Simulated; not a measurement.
All-electron atom: Mc I in [Rn] 5f14 6d10 7s2 7p3 (a chosen configuration; the ground configuration is not known). All-electron calculation, scalar-relativistic Kohn-Sham, XLYP, spin-polarised, spherical densities, point nucleus; open shells are filled with parallel spins first (spin-orbit coupling, left out, can overturn this in heavy ions). Program: a radial shooting solver on a logarithmic mesh with Libxc functionals.

Radial electron density D(r) = 4 pi r^2 rho(r):

```
   r/bohr * D(r) (the largest magnitude, 243, reaches the edge; | marks zero)
0.0007058 |             *
0.0009797 |                  *
 0.001349 |                        *
 0.001858 |                              *
 0.002579 |                                    *
 0.003552 |                                        *
 0.004892 |                                         *
 0.006736 |                                       *
 0.009352 |                                   *
  0.01288 |                                  *
  0.01774 |                                         *
  0.02462 |                                                    *
   0.0339 |                                                     *
  0.04669 |                                            *
   0.0643 |                                              *
  0.08926 |                                                      *
   0.1229 |                                         *
   0.1693 |                                       *
    0.235 |                                       *
   0.3236 |                    *
   0.4457 |                  *
   0.6137 |              *
    0.852 |       *
    1.173 |    *
    1.616 | *
    2.243 |*
    3.089 *
    4.254 *
    5.858 *
    8.132 *
     11.2 *
```

D(r) has 5 maxima, at r = 0.00463, 0.0294, 0.0871, 0.203, 0.468 bohr, and minima at 0.0115, 0.0526, 0.148, 0.386 bohr, inside which lie 1.77, 10.41, 30.20, 62.91 electrons.

The calculation behind this took 0.47 s (wall time) on one thread (processor not recorded).
